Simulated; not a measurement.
The selenium ion Se2+, configuration [Ar] 3d10 4s2 4p2 (the NIST ground configuration). All-electron calculation, scalar-relativistic Kohn-Sham, PBE, spin-polarised, spherical densities, finite nucleus; open shells are filled with parallel spins first; Fermi nuclear charge, rms radius 4.14 fm. Program: a radial shooting solver on a logarithmic mesh with Libxc functionals.

Radial electron density D(r) = 4 pi r^2 rho(r):

```
   r/bohr * D(r) (the largest magnitude, 49.2, reaches the edge; | marks zero)
 0.003031 |  *
 0.004043 |    *
 0.005393 |        *
 0.007192 |            *
 0.009593 |                   *
  0.01279 |                           *
  0.01707 |                                    *
  0.02276 |                                           *
  0.03036 |                                              *
  0.04049 |                                            *
    0.054 |                                       *
  0.07203 |                                      *
  0.09607 |                                             *
   0.1281 |                                                      *
   0.1709 |                                                  *
   0.2279 |                                   *
    0.304 |                            *
   0.4055 |                                  *
   0.5408 |                                  *
   0.7213 |                     *
    0.962 |         *
    1.283 |    *
    1.711 |  *
    2.283 | *
    3.044 *
     4.06 *
    5.416 *
```

D(r) has 3 maxima, at r = 0.0308, 0.139, 0.472 bohr, and minima at 0.0644, 0.297 bohr, inside which lie 2.07, 10.97 electrons.

The run behind this took 0.2 s of wall time on one thread (processor not recorded).
